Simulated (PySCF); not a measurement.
Cost against size for one kind of job: GIAO PBE0/pcSseg-1 NMR shielding, non-relativistic, gas phase (PySCF); work: shieldings, ring-centre shieldings, charges and field gradients. Hardware: an Arm Neoverse N1 with one thread, no GPU, shared host. Other jobs ran on the host; a repeat could differ by tens of per cent or more. Peak memory is the resident size of the whole Python process, interpreter and libraries included.

```csv
species (SMILES),atoms,electrons,basis functions,SCF cycles,wall time,peak memory
C=Cc1ccccc1N,18,64,198,14,54 s,0.87 GiB
CC#C[C@@H]1C=C1C1CC1,19,64,203,14,58 s,0.91 GiB
Bc1cc([SiH3])oc1OC,18,74,205,14,67 s,0.93 GiB
C=CB1OCOC=C1[SiH3],18,74,205,14,?,?
N#[C][Ge@@H]([NH2])[c]1cccs1,15,98,214,13,77 s,0.90 GiB
CC1=CP1C(F)(F)C(F)(F)F,15,94,214,14,66 s,0.94 GiB
ClB(Cl)[C@@H]1BCCCC1,19,84,217,13,86 s,1.1 GiB
[SiH3][O][Ge@@H]1[CH2]C[O][GeH2]1,17,116,224,12,83 s,1.1 GiB
CO[C@@H](C)C(=O)OC1CC1,22,78,230,14,84 s,1.1 GiB
```

Problem. Estimate the withheld figures.

Solution. `C=CB1OCOC=C1[SiH3]`: 65 s, 0.93 GiB.
